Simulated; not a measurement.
P2+, 13 electrons, occupied as [Ne] 3s2 3p0.5 4s0.5 (fractional occupations, a model configuration).

Method: non-relativistic Kohn-Sham, AM05, spin-polarised, spherical densities, point nucleus; open shells are filled with parallel spins first; computed with a radial shooting solver on a logarithmic mesh with Libxc functionals.

Energy parts (Ry):
| part | energy |
|---|---|
| total | -677.50733 |
| kinetic | 676.22545 |
| electron-nucleus | -1590.91263 |
| Hartree | 279.57829 |
| exchange-correlation | -42.39844 |

Orbitals (lengths in bohr, moments of r in powers of bohr):
| orbital | occ. | eigenvalue (Ry) | <r^4> |
|---|---|---|---|
| 1s up | 1 | -154.2274 | 0.0005505 |
| 1s down | 1 | -154.2198 | 0.0005504 |
| 2s up | 1 | -14.65176 | 0.1928 |
| 2s down | 1 | -14.64420 | 0.1922 |
| 2p up | 3 | -11.12685 | 0.1898 |
| 2p down | 3 | -11.11672 | 0.1888 |
| 3s up | 1 | -2.67567 | 18.18 |
| 3s down | 1 | -2.61046 | 18.29 |
| 3p up | 0.5 | -1.95982 | 30.62 |
| 3p down | 0 | -1.89615 | 30.93 |
| 3d up | 0 | -1.03000 | 108.7 |
| 3d down | 0 | -0.97059 | 114.9 |
| 4s up | 0.5 | -0.90768 | 535.2 |
| 4p up | 0 | -0.72113 | 891.3 |

The highest occupied level is 4s up at -12.350 eV. The configuration is held as typed, so some empty levels lie below it. Spin moment in Bohr magnetons: 1. Virial ratio -V/T = 2.00190. Summed over all electrons, <r^2> = 21.10 bohr^2, which gives a Langevin (diamagnetic) susceptibility term of -16.7 x 10^-6 cm^3/mol. The spin density at the nucleus is 0.8343 e/bohr^3 (1s -0.0407, 2s 0.0109, 3s -0.0039, 4s 0.8681), a Fermi contact field of 43.7 T. The electron density at the nucleus is 2181 e/bohr^3.

Time and hardware: the calculation behind this needed 0.12 s (wall time) on one thread (processor not recorded).
